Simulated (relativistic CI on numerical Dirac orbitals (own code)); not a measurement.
## Level scheme of Ra29+

These numbers are calculated, not measured: Dirac-Coulomb-Breit CI, orbitals from a KLI potential per configuration, a model potential for QED, unscaled Slater integrals (own radial code, finite nucleus).

Configurations in the expansion (outside the closed core [Ar] 3d10): 4s2 4p6 4d10 4f13, 4s2 4p6 4d10 4f12 5s, 4s2 4p6 4d10 4f11 5s2, 4s2 4p6 4d9 4f14, 4s2 4p6 4d10 4f12 5p, 4s2 4p6 4d10 4f11 5s 5p, 4s2 4p6 4d10 4f11 5p2, 4s2 4p6 4d10 4f12 5d, 4s2 4p6 4d10 4f11 5s 5d, 4s2 4p5 4d10 4f14, 4s2 4p6 4d9 4f12 5s2, 4s2 4p6 4d10 4f11 5p 5d, 4s2 4p6 4d9 4f13 5s, 4s2 4p6 4d10 4f12 5f, 4s2 4p6 4d9 4f12 5s 5p, 4s2 4p6 4d10 4f12 6s, 4s2 4p6 4d10 4f11 5d2, 4s 4p6 4d10 4f14, 4s2 4p6 4d9 4f13 5p, 4s2 4p6 4d10 4f12 6p, 4s2 4p6 4d8 4f14 5s, 4s2 4p6 4d9 4f12 5p2, 4s2 4p6 4d10 4f12 5g, 4s2 4p6 4d10 4f12 6d, 4s2 4p6 4d8 4f14 5p, 4s2 4p5 4d10 4f12 5s2, 4s2 4p6 4d8 4f13 5s2, 4s2 4p6 4d9 4f13 5d, 4s2 4p6 4d10 4f12 7s, 4s2 4p6 4d8 4f14 5d, 4s2 4p5 4d10 4f13 5s, 4s2 4p5 4d9 4f14 5s, 4s2 4p6 4d9 4f13 6s. Levels of other configurations are missing.

```
No.          Configuration  Term     J  E (cm⁻¹)   %  Next component (%)
 41            4f12(3F) 5p   4G°   5/2   1590688  29              26 2D°
 42            4f12(1I) 5p   2K°  13/2   1601713  73              25 2I°
 43            4f12(1I) 5p   2H°  11/2   1605041  64              32 2I°
 44            4f12(3P) 5p   4P°   1/2   1607006  54              28 4D°
 45            4f12(3H) 5p   4I°   9/2   1608231  46              37 2H°
 46            4f12(3P) 5p   4D°   3/2   1618456  48              29 2P°
 47            4f12(3H) 5p   2G°   7/2   1621799  40              25 4H°
 48            4f12(1D) 5p   2F°   5/2   1650650  43              22 2D°
 49            4f12(1D) 5p   2D°   3/2   1657412  37              27 2P°
 50            4f12(1S) 5p   2P°   1/2   1743056  78              15 4D°
 51            4f12(3H) 5p   4I°  15/2   1921453  96               4 2K°
 52            4f12(3H) 5p   2G°   9/2   1930609  60              28 4G°
 53            4f12(3F) 5p   4G°  11/2   1931150  47              43 2H°
 54            4f12(1G) 5p   2G°   9/2   1943113  45              40 4F°
 55            4f12(3H) 5p   4H°  13/2   1944005  68              29 2I°
 56            4f12(3F) 5p   2F°   7/2   1945167  47              24 4D°
 57            4f12(1G) 5p   2F°   5/2   1949115  43              36 2D°
 58            4f12(1G) 5p   2H°  11/2   1954325  44              44 4G°
 59            4f12(1D) 5p   2D°   5/2   1975685  46              20 2F°
 60            4f12(1D) 5p   2P°   3/2   1981814  37              26 4D°
 61            4f12(3H) 5p   4G°   7/2   1985835  52              21 2G°
 62            4f12(3H) 5p   4I°  13/2   1990904  69              28 2I°
 63            4f12(1D) 5p   2F°   7/2   1993069  44              24 2G°
 64            4f12(3H) 5p   4G°   9/2   1996722  37              27 4H°
 65            4f12(1D) 5p   2P°   1/2   1998358  49              41 4D°
 66            4f12(3H) 5p   4H°  11/2   2007344  34              29 2H°
 67            4f12(3H) 5p   4G°   5/2   2008775  43              26 2D°
 68            4f12(3H) 5p   2I°  11/2   2011101  39              21 4G°
 69            4f12(3F) 5p   4D°   5/2   2011258  43              33 2F°
 70            4f12(3H) 5p   2G°   7/2   2013539  34              30 4F°
 71            4f12(3F) 5p   2F°   7/2   2013695  37              27 2G°
 72            4f12(3H) 5p   2H°   9/2   2014077  31              29 2G°
 73  4s2 4p6 4d10 4f11 5s2   4I°  15/2   2017933  86              13 2K°
 74            4f12(3F) 5p   2D°   3/2   2022295  55              21 4D°
 75            4f12(3F) 5p   4G°   9/2   2024940  50              34 2G°
 76            4f12(3P) 5p   4P°   5/2   2042001  39              18 2F°
 77            4f12(1I) 5p   2H°   9/2   2047206  87               6 4H°
 78            4f12(3P) 5p   2P°   1/2   2049818  54              37 4D°
 79  4s2 4p6 4d10 4f11 5s2   2G°   9/2   2050168  43              36 4F°
 80            4f12(1I) 5p   2K°  15/2   2051473  96               4 4I°
 81            4f12(1S) 5p   2P°   3/2   2052323  31              30 4D°
 82            4f12(3P) 5p   2D°   3/2   2055511  38              22 4D°
 83            4f12(3P) 5p   4D°   7/2   2057694  46              31 2G°
 84  4s2 4p6 4d10 4f11 5s2   2H°  11/2   2059315  54              28 4G°
 85            4f12(3H) 5p   4G°   5/2   2062696  43              35 2F°
 86  4s2 4p6 4d10 4f11 5s2   2P°   3/2   2068217  37              32 2D°
 87            4f12(3H) 5p   2I°  11/2   2070937  41              31 2H°
 88            4f12(3H) 5p   4H°   7/2   2073563  42              26 2G°
 89  4s2 4p6 4d10 4f11 5s2   4I°  13/2   2080025  95               4 2K°
 90            4f12(1I) 5p   2I°  11/2   2081513  60              35 2H°
 91            4f12(3P) 5p   2S°   1/2   2082312  38              28 4P°
 92            4f12(3H) 5p   2H°   9/2   2084510  40              21 2G°
 93            4f12(3P) 5p   4D°   5/2   2084519  59              28 2D°
 94            4f12(1I) 5p   2I°  13/2   2088031  74              24 2K°
 95            4f12(3P) 5p   2D°   3/2   2094174  38              33 4S°
 96  4s2 4p6 4d10 4f11 5s2   2D°   5/2   2100731  54              28 4F°
 97  4s2 4p6 4d10 4f11 5s2   2H°   9/2   2107888  35              33 4F°
 98            4f12(1D) 5p   2D°   5/2   2108396  44              27 2F°
 99            4f12(1D) 5p   2P°   3/2   2109185  45              22 2D°
100  4s2 4p6 4d10 4f11 5s2   4F°   7/2   2115671  64              21 2F°
101  4s2 4p6 4d10 4f11 5s2   4G°  11/2   2116391  48              40 4I°
102  4s2 4p6 4d10 4f11 5s2   2G°   7/2   2122523  41              22 4G°
103            4f12(1D) 5p   2F°   7/2   2122818  47              24 4D°
104  4s2 4p6 4d10 4f11 5s2   4S°   3/2   2123451  48              25 4F°
105  4s2 4p6 4d10 4f11 5s2   2K°  15/2   2130053  71              15 2L°
106            4f12(1D) 5p   2P°   1/2   2135029  59              21 4D°
107  4s2 4p6 4d10 4f11 5s2   4G°   9/2   2137015  65              17 4F°
108  4s2 4p6 4d10 4f11 5s2   2D°   5/2   2147497  44              26 4F°
109  4s2 4p6 4d10 4f11 5s2   2P°   1/2   2151278  83              16 4D°
110  4s2 4p6 4d10 4f11 5s2   2I°  13/2   2157540  50              48 2K°
```

Energies count from the lowest computed level; ° marks odd parity. Percentages are summed over parent terms; the parents shown are those of the largest component, closed shells are left out there.

The mean weight of the leading LS term, summed over parents, in these 70 levels is 51 %, and that of the leading jj configuration (from the same eigenvectors) 90 %, so jj coupling describes them better and the LS labels are nominal.

At this charge energies of transitions that change n are usually good to better than 1 %, and those within a shell (Δn = 0) to a few per cent.

LS names give the leading component of a level, which can be under half, so a name can repeat, a term be missing and a line seem to break the LS rules.

The run behind this took 22 s of wall time on one thread (processor not recorded).
